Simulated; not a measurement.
Reactions of C$_{2}$H$_{6}$CdO (`C[CH2][Cd][OH]`).

Gas-phase electronic energies from the program, PBE0-D4/def2-TZVP geometries. CBS: MP2 limit from def2 TZ/QZ plus the TZ coupled-cluster correction, frozen cores. This one scheme is used for every species. DFT in def2-TZVPP. def2 core potentials past Kr. For Cd outer-core shells are correlated without core-valence functions, which leaves a few kJ/mol of doubt a bond. One conformer a species, not always the lowest.

```
                                          reaction  B2PLYP (eV)  CCSD/CBS(def2) (eV)  MP2/CBS(def2) (eV)  PBE-D4 (eV)  CCSD(T)/CBS(def2) (eV)
`C[CH2][Cd][OH]` + `CC` → `C[CH2][Cd][CH2]C` + H₂O         0.66                 0.60                0.54         0.59                    0.57
  `C[CH2][Cd][OH]` + CH₄ → `C[CH2][Cd][CH3]` + H₂O         0.54                 0.47                0.44         0.50                    0.47
     `C[CH2][Cd][OH]` + H₂ → `[CH3][Cd][OH]` + CH₄        -0.94                -0.92               -0.85        -0.85                   -0.88
  `C[CH2][Cd][OH]` + NH₃ → `C[CH2][Cd][NH2]` + H₂O         0.30                 0.26                0.23         0.28                    0.25
    `C[CH2][Cd][OH]` + H–F → `C[CH2][Cd][F]` + H₂O        -0.44                -0.44               -0.36        -0.45                   -0.41
     `C[CH2][Cd][OH]` + H–F → `[OH][Cd][F]` + `CC`        -0.63                -0.61               -0.40        -0.55                   -0.55
```

Largest T1 diagnostic: 0.017, for `[OH][Cd][F]`.

Wall-clock times of runs on species here (2 to 15 atoms): PBE0-D4/def2-TZVPP single point (13 runs), 0.05 to 3.4 s each on 2 to 4 threads, plus one NVIDIA H100 GPU for one of the runs; PBE0-D4/def2-TZVP vibrational analysis (13 runs), 0.15 s to 2.6 min each on 2 to 4 threads, plus one NVIDIA H100 GPU for one of the runs. They ran on various AMD EPYC, Arm Neoverse and Intel Xeon processors (where recorded). Some hosts and some GPUs were shared, so the times are rough. The program was a development build.
